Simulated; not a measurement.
Consider the redistribution: `[OH][AlH][SiH2]P` + `C[SiH2][GaH2]` → `P[SiH2][GaH2]` + `C[SiH2][AlH][OH]`.

Computed with an electronic-structure code on PBE0-D4/def2-TZVP structures; ΔE is electronic, products minus reactants. CCSD(T)/CBS is the MP2 limit (def2-TZVPP, def2-QZVPP) plus CCSD(T) − MP2 in def2-TZVPP, frozen cores. Functionals use def2-TZVPP. B3LYP here is the variant with VWN-RPA as its local correlation; programs differ in this. For Ga outer-core shells are correlated without core-valence functions, which leaves a few kJ/mol of doubt a bond. Scalar relativity is left out up to krypton. One conformer a species, not always the lowest.

`[OH][AlH][SiH2]P`:

```xyz
10

O    -0.054    0.022    2.534
Al    0.736   -0.540    1.139
Si    0.491    0.850   -0.846
P    -1.304    0.167   -2.067
H    -0.090   -0.469    3.353
H     1.459   -1.957    1.172
H     0.265    2.294   -0.557
H     1.656    0.755   -1.772
H    -2.185    0.092   -0.954
H    -0.974   -1.215   -2.002
```

`C[SiH2][GaH2]`:

Cartesian coordinates in Å:
```
C -1.579 0.363 -0.045
Si 0.183 0.445 0.602
Ga 1.756 -0.935 -0.601
H -2.241 1.006 0.539
H -1.964 -0.658 0.006
H -1.624 0.684 -1.088
H 0.207 0.043 2.041
H 0.666 1.859 0.559
H 1.322 -1.825 -1.829
H 3.274 -0.981 -0.184
```

`P[SiH2][GaH2]`:

Cartesian coordinates in Å:
```
P 1.135 -0.615 1.565
Si 0.338 -0.469 -0.551
Ga -1.796 0.656 -0.482
H 1.333 0.787 1.689
H 2.480 -0.864 1.184
H 0.234 -1.862 -1.066
H 1.271 0.271 -1.453
H -1.883 2.092 0.158
H -3.112 0.005 -1.044
```

`C[SiH2][AlH][OH]`:

Cartesian coordinates in Å:
```
C -0.399 -1.245 1.265
Si 0.491 0.374 0.908
Al 0.298 1.104 -1.421
O -0.680 0.123 -2.410
H 0.008 -2.051 0.651
H -1.463 -1.157 1.033
H -0.296 -1.525 2.315
H -0.044 1.447 1.802
H 1.936 0.242 1.267
H 0.985 2.384 -2.075
H -0.836 0.305 -3.335
```

Problem. Is it downhill or uphill in electronic energy at CCSD(T)/CBS, and by how much? (An estimate is asked.)

Solution. Computed: Nearly level: ΔE = +0.02 eV.

Problem. What do these levels give: PBE-D4, B3LYP-D4, revPBE, PBE0, CAM-B3LYP, MP2/def2-SVP? (Estimate.)

Solution. The calculation gave: PBE-D4 0.03, B3LYP-D4 0.02, revPBE 0.03, PBE0 0.02, CAM-B3LYP 0.02, MP2/def2-SVP 0.00 eV.

Largest T1 diagnostic among the species: 0.014.

Leaving LDA and LC-ωPBE aside and taking each functional with its dispersion term where it has one, the values, not all of them listed here, spread over 0.02 eV, from ωB97X-V to r2SCAN-D4.

Wall-clock times of runs on species here (9 to 11 atoms): PBE-D4/def2-TZVPP single point (4 runs), 2.8 to 4.1 s each; CCSD(T)/def2-SVP single point (4 runs), 3.5 to 6 s each; B3LYP-D4/def2-TZVPP single point (4 runs), 4.9 to 8 s each; wB97X-V/def2-TZVPP single point (4 runs), 8.5 to 14 s each; PBE0-D4/def2-TZVP relaxation (4 runs), 29 s to 2.6 min each; CCSD(T)/def2-TZVPP single point (4 runs), 94 s to 7.9 min each. They ran on 2 threads of various Arm Neoverse and Intel Xeon processors. The hosts were shared, and the program was a development build.
